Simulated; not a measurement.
A made-up structure of C₂H₄OSi, closed shell:

C1  (0.148, 0.673, -2.178)
C2  (0.092, 0.756, -0.984)
O3  (0.032, 0.867, 0.302)
Si4  (-0.093, -0.470, 1.314)
H5  (0.370, -0.065, -1.594)
H6  (-0.132, 0.109, 2.672)
H7  (1.091, -1.339, 1.119)
H8  (-1.337, -1.207, 0.993)
(Å)

It is relaxed with PBE-D4/def2-SVP and then PBE0-D4/def2-TZVP. Atoms count as bonded within 1.22 times the sum of their covalent radii (H–H: 0.88 Å). The end point is not checked to be a true minimum.

Does its bonding change? (A judgement: the text doesn't fix the answer.)

By the calculation: Yes. Formed: none; broken: C2–H5.

Where it ends: The first stage lowers the energy by 4.00 eV in 19 steps. It ends as C₂H₄OSi (C#CO[SiH3]):
```xyz
8
angstrom
C 0.3715 0.4832 -1.9777
C 0.2175 0.6241 -0.7972
O 0.0538 0.7970 0.4722
Si -0.1952 -0.4909 1.5248
H 0.5090 0.3696 -3.0249
H -0.3269 0.1470 2.8502
H 0.9727 -1.3996 1.4640
H -1.4311 -1.2063 1.1322
```

For scale, one of the runs: PBE0-D4/def2-TZVP relaxation, 154 basis functions, launched by `dft run in.yaml --threads 2 --pin off --events-out ev --progress --plain --max-ram 4352MiB`. Hardware: 2 CPU threads of an Arm Neoverse V2, shared host. Wall time about 19 s.
